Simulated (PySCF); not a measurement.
The multiplicity was assumed; other spin states weren't computed. The geometry has D3h symmetry (within 0.05 Å) and had no frequency check at the DFT level, so a distortion to lower symmetry isn't ruled out.

Delta-SCF ions had no search for a lower state. Excitations are Tamm–Dancoff values on a coarser integration grid. The basis has no diffuse functions, so Rydberg states are missing or too high.

Al3N3 cluster started as a six-membered ring (charge 0, multiplicity 1)

All values below come from ωB97X-D3(BJ)/def2-SVP // PBE0-D3(BJ)/def2-SVP run with PySCF.

```json
{
 "HOMO": "-9.00 eV",
 "dipole_moment": "0.000 e·Å",
 "LUMO": "-1.54 eV",
 "HOMO–LUMO gap": "7.46 eV",
 "S1 excitation (TDA)": "2.49 eV",
 "S1 oscillator strength": "0.000",
 "T1 excitation (TDA)": "2.25 eV",
 "S1–T1 gap (TDA)": "0.24 eV",
 "vertical ionisation energy (Delta-SCF)": "8.65 eV",
 "vertical electron affinity (Delta-SCF)": "1.59 eV",
 "total_energy": "-24251.97 eV",
 "cost": "about 2.5 core-minutes (a rough figure)"
}
```

```xyz
6

Al     1.4793    -0.0008     0.0014
N      0.9681     1.6747     0.0011
Al    -0.7390     1.2815    -0.0005
N     -1.9344     0.0010    -0.0018
Al    -0.7403    -1.2807    -0.0009
N      0.9663    -1.6758     0.0007
```
